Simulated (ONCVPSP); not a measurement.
**Pseudopotential generation for Rh (Z = 45): ONCV, PBE, scalar-relativistic.**

```json
{
 "Element": "Rh (Z = 45)",
 "Generator": "ONCVPSP 4.0.1",
 "Type": "optimised norm-conserving Vanderbilt (ONCV)",
 "Functional": "PBE",
 "Relativity": "scalar-relativistic",
 "Frozen core": "[Kr]",
 "Valence charge": "9",
 "Reference configuration": "4d8 5s1",
 "Partial waves": "5s: rc 2.25 bohr, ncon 4, nbas 7, qcut 2.3 1/bohr, 2 projectors, debl 3.9 Ha; p scattering state at 0.06 Ha: rc 1.90 bohr, ncon 4, nbas 9, qcut 4.1 1/bohr, 3 projectors, debl 1.5 Ha; 4d: rc 1.50 bohr, ncon 4, nbas 7, qcut 6 1/bohr, 2 projectors, debl 2.5 Ha",
 "Local potential": "polynomial inside 0.95 bohr (lpopt 5, dvloc0 6 Ha)",
 "Core correction": "Teter function, fcfact 4, rcfact 1.5"
}
```

All-electron outer shells of the reference configuration (PBE, scalar-relativistic, ld1.x):

```tsv
shell	level (eV)	outermost node (bohr)	outermost maximum (bohr)
4p	-50.42	0.47	0.94
4d	-5.94	0.46	1.14
5s	-4.30	1.19	2.63
```

Task: Is a potential produced?

Result: No. ONCVPSP 4.0.1 stopped with "optimize: ERROR ps0norm > uunorm, code will stop": the continuity conditions at rc already need more norm inside rc than the all-electron wave has, so norm conservation cannot be met. It happened in the p channel.

Timing: the ONCVPSP run behind this lasted 1.3 s of wall time on one thread (processor not recorded).
